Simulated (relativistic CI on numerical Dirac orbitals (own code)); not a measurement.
## Radial parameters of Ac37+

Computed by Dirac-Coulomb-Breit CI, separate exchange-only KLI orbitals for each configuration, model QED (radiative potential, 1s self-energy scaled to tabulated hydrogen-like ionisation energies), unscaled Slater integrals (own radial code, finite nucleus).

Slater integrals F^k, G^k are unscaled and averaged over j, outside the closed core [Ar] 3d10 4p6 4d10; ζ comes from projecting the Hamiltonian with its Breit term on Σ l·s of the shell.

- 4s2 4f6: F^2(4f,4f) = 319300, F^4(4f,4f) = 208570, F^6(4f,4f) = 152670, ζ(4f) = 25302 cm⁻¹; <r>(4f) = 0.33, <r^2>(4f) = 0.1244 (bohr units).
- 4s2 4f5 5s: F^2(4f,4f) = 321830, F^4(4f,4f) = 210320, F^6(4f,4f) = 153980, ζ(4f) = 25760, G^3(4f,5s) = 42570 cm⁻¹; <r>(4f) = 0.3278, <r^2>(4f) = 0.1227, <r>(5s) = 0.5925, <r^2>(5s) = 0.3917 (bohr units).
- 4s2 4f5 5p: F^2(4f,4f) = 322000, F^4(4f,4f) = 210440, F^6(4f,4f) = 154080, ζ(4f) = 25809, F^2(4f,5p) = 129870, G^2(4f,5p) = 37463, G^4(4f,5p) = 36168, ζ(5p) = 412190 cm⁻¹; <r>(4f) = 0.3277, <r^2>(4f) = 0.1226, <r>(5p) = 0.6272, <r^2>(5p) = 0.4408 (bohr units).

Averages of the first 5 configurations, taken without configuration mixing, which lowers the lowest level and can move excited configurations by several eV; other configurations of the list can lie among them:

```tsv
Configuration	Parity	States	Average energy above the lowest level (eV)
4s2 4f6	even	3003	51.1
4s2 4f5 5s	odd	4004	323.4
4s2 4f5 5p	even	12012	441.7
4s 4f7	odd	6864	1018.4
4s2 4f5 6s	odd	4004	819.6
```

Cost: the run behind this took 1.2 s of wall time on one thread (processor not recorded).
